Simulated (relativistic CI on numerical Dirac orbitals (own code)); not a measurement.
Hyperfine structure of Ac XLV, mass number 227

Method of calculation: Dirac-Coulomb-Breit CI, KLI orbitals optimised for each configuration, model QED, unscaled Slater integrals (own radial code, finite nucleus).

CI space (outside the closed core [Ar] 3d10): 4s²4p⁶4d⁹, 4s²4p⁶4d⁸4f, 4s²4p⁵4d¹⁰, 4s²4p⁵4d⁹4f, 4s4p⁶4d¹⁰, 4s4p⁶4d⁹4f, 4s²4p⁶4d⁸5s, 4s²4p⁶4d⁷4f5s, 4s²4p⁶4d⁸5p, 4s²4p⁶4d⁸5d, 4s²4p⁵4d⁹5s. Double excitations out of closed p, d and f shells are left out; levels of such configurations are missing from the list, as are those of other unlisted configurations, and high levels can miss mixing partners.

Nuclear spin I = 3/2, μ = 1.1 μN, Q = 1.74 b (tables of Stone and Pyykkö). The electronic factors are computed for point nuclear moments, without core polarisation or the Bohr-Weisskopf and QED corrections.

| Level | E (eV) | A (MHz) | B (MHz) |
| --- | --- | --- | --- |
| 4s²4p⁶4d⁹ ²D5/2 | 0.000 | 15380 | -77800 |
| 4s²4p⁶4d⁹ ²D3/2 | 45.970 | 40670 | -70400 |
| 4s²4p⁵4d¹⁰ ²P°3/2 | 274.418 | 48920 | -221000 |

Levels with J = 0, under 50 % of one LS term, or S terms without an open s electron are left out. Small factors come from cancelling terms and can be off by tens of per cent or more.

At this charge energies of transitions that change n are usually good to better than 1 %, and those within a shell (Δn = 0) to a few per cent.

Q: Give the hyperfine levels of 4s²4p⁶4d⁹ ²D5/2 relative to its centre of gravity.

A: With K = F(F + 1) − I(I + 1) − J(J + 1), E = AK/2 + B[¾K(K + 1) − I(I + 1)J(J + 1)]/[2I(2I − 1)J(2J − 1)]: F = 1: -135200, F = 2: -42210, F = 3: 38930, F = 4: 38240 MHz.

LS names give the leading component of a level, which can be under half, so a name can repeat, a term be missing and a line seem to break the LS rules.

Timing: the calculation behind this took 0.67 s (wall time) on one thread of Arm Neoverse V2. The host was shared with other jobs.
